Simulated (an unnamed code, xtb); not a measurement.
**Ranking isomers of CH10GeSi2**

9 gas-phase structures of CH10GeSi2, found in a search over its isomers (lower ones may exist). Each was relaxed with GFN2-xTB; where two conformers were screened, the lower at r2SCAN-D4/def2-SVP is listed:

A. `[SiH3][CH]([SiH3])[GeH3]`, a singlet
B. `C[SiH2][GeH2][SiH3]`, a singlet
C. `C[SiH2][SiH2][GeH3]`, a singlet
D. `[CH3][GeH]([SiH3])[SiH3]`, a singlet
E. `[SiH3][SiH2][CH2][GeH3]`, a singlet
F. `[SiH3][CH2][GeH2][SiH3]`, a singlet
G. `[SiH3]C[SiH2][GeH3]`, a singlet
H. `C[Si@H]([SiH3])[GeH3]`, a singlet
I. `[CH3][GeH2][SiH2][SiH3]`, a singlet

Problem. Which do you expect lowest at r2SCAN-D4/def2-SVP, and how would the others follow?

Solution. Calculated order at r2SCAN-D4/def2-SVP: B (0.0), D (3.5), C (3.6), H (4.0), G (5.7), I (6.0), F (8.3), A (10.8), E (12.1) kcal/mol. Less than 1 kcal/mol parts D and C; C and H; G and I, so the order within those pairs means little.

Energies above the lowest of each column, in kcal/mol; the last columns are at PBE0-D3(BJ)/def2-SVP geometries and were run for some of them only (a dash: not run or not comparable):

```
structure  GFN2-xTB  HF/STO-3G  r2SCAN-D4/def2-SVP  PBE0-D3(BJ)/def2-SVP  CCSD(T)/def2-SVP + ΔMP2/def2-TZVPP
        B       1.0        0.0                 0.0                   0.0                                 0.0
        D       0.0        3.2                 3.5                   3.5                                   –
        C      13.5        3.0                 3.6                   2.2                                 3.7
        H      14.3        3.4                 4.0                   2.8                                   –
        G       7.6        7.4                 5.7                     –                                   –
        I      12.6        5.4                 6.0                     –                                   –
        F       6.3       10.3                 8.3                     –                                   –
        A      14.1       18.8                10.8                     –                                   –
        E      20.4       12.3                12.1                     –                                   –
```

CCSD(T)/def2-SVP + ΔMP2/def2-TZVPP puts B lowest of those it was run on; GFN2-xTB picks D. Flexible structures stand in one conformer each, not always the lowest. Frequencies (PBE0-D3(BJ)/def2-SVP) were run for B, C alone. ΔMP2 is the change of the MP2 energy from the smaller to the larger basis.

Over these structures GFN2-xTB departs from r2SCAN-D4/def2-SVP by 4.3 kcal/mol on average once a common shift is removed. The r2SCAN-D4/def2-SVP energy: about 2 s on a shared host (unnamed code).

Hardware used for the timed runs behind this: 2 threads of Intel Xeon Platinum 8375C (Ice Lake). The machines were shared, and the unnamed code was a development build.
